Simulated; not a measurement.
A set of 12 reactions (hydrolysis), with CCSD(T)/CBS values in kJ/mol:

```csv
reaction,ΔE
`[NH2][Hf]([NH2])([OH])[F]` + H₂O → `[NH2][Hf]([OH])([OH])[F]` + NH₃,-67.1
`CNC(N)[SiH3]` + H₂O → `CNC(N)O` + SiH₄,13.9
`CC[SiH2]CS` + H₂O → `O[SiH2]CS` + `CC`,-101.1
`CCc1cccc(C(=O)O)c1` + H₂O → `O=C(O)O` + `CCc1ccccc1`,6.7
`C=[CH][SnH2][Cl]` + H₂O → `[OH][SnH2][Cl]` + `C=C`,-33.0
`[F][GaH][GaH2]` + H₂O → `[OH][GaH][F]` + `[GaH3]`,-13.1
`[CH3][In]([F])[SeH]` + H₂O → `[CH3][In]([OH])[F]` + H₂Se,90.0
`O[SiH](F)[SiH](Cl)Cl` + H₂O → `O[SiH](Cl)Cl` + `O[SiH2]F`,-121.9
`BOC[SiH2]Br` + H₂O → `BOCO` + `[SiH3]Br`,46.9
`[NH2][V](=[O])([F])[Cl]` + H₂O → `[O]=[V]([OH])([F])[Cl]` + NH₃,-18.8
`C[SiH]` + H₂O → `O[SiH]` + CH₄,-142.0
`NC(Cl)=[Se]` + H₂O → `NC(O)=[Se]` + HCl,-42.3
```

Program: an electronic-structure code. Geometries: PBE0-D4/def2-TZVP. ΔE: electronic, gas phase. CBS: MP2 limit from def2 TZ/QZ plus the TZ coupled-cluster correction, frozen cores. Small cases extrapolate CCSD(T) itself. Functionals use def2-TZVPP. B3LYP here is the variant with VWN-RPA as its local correlation; programs differ in this. Elements past krypton have def2 core potentials. For Br, Ga, Hf, In, Se, Sn, V outer-core shells are correlated without core-valence functions, which leaves a few kJ/mol of doubt a bond. Scalar relativity is left out up to krypton. Each species was taken in one conformer, which may not be the lowest.

Problem. Give the mean, mean absolute and largest difference (level minus CCSD(T)/CBS, kJ/mol) for: PBE-D4, r2SCAN-D4, B3LYP-D4, ωB97X-V, PBE, r2SCAN, PBE0, HF/def2-TZVPP, SCS-MP2/def2-TZVPP, CCSD/def2-TZVPP, CCSD(T)/def2-TZVPP, HF/def2-QZVPP, MP2/CBS(def2), CCSD/CBS(def2). (Best estimate.)

Solution. The calculation gave: 
```tsv
level	mean	mean absolute	largest
PBE-D4	0.8	5.8	23.4
r2SCAN-D4	-7.0	7.1	-13.9
B3LYP-D4	-4.6	5.5	-8.7
ωB97X-V	-8.6	8.6	-16.6
PBE	-3.1	7.2	17.0
r2SCAN	-8.1	8.1	-14.4
PBE0	-3.7	7.1	-16.6
HF/def2-TZVPP	-20.6	21.2	-37.3
SCS-MP2/def2-TZVPP	-6.5	6.6	-16.4
CCSD/def2-TZVPP	-6.1	6.1	-13.2
CCSD(T)/def2-TZVPP	-4.2	4.4	-8.7
HF/def2-QZVPP	-20.8	21.1	-36.1
MP2/CBS(def2)	2.2	4.9	10.1
CCSD/CBS(def2)	-2.0	2.2	-5.9
```

The largest T1 diagnostic in the set is 0.032, for `[NH2][V](=[O])([F])[Cl]` (customary mark 0.02).

CCSD(T)/CBS is a level of theory with its own doubt, and the functionals carry their triple-zeta basis error, so these figures describe this set and don't rank the functionals.

Wall times of runs on species here (2 to 21 atoms): PBE-D4/def2-TZVPP single point (36 runs), 0.25 to 9 s each on 2 to 4 threads, plus one NVIDIA H100 GPU for 3 of the runs; r2SCAN-D4/def2-TZVPP single point (36 runs), 0.45 to 15 s each on 2 to 4 threads, plus one NVIDIA H100 GPU for 3 of the runs; MP2/def2-QZVPP single point (23 runs), 2.7 to 64 s each on 2 to 4 threads, plus one NVIDIA H100 GPU for 4 of the runs; PBE0-D4/def2-TZVP vibrational analysis (27 runs), 0.8 s to 4.2 min each on 2 to 4 threads. They ran on various AMD EPYC, Arm Neoverse and Intel Xeon processors (where recorded). Some hosts and some GPUs were shared, so the times are rough. The program was a development build.
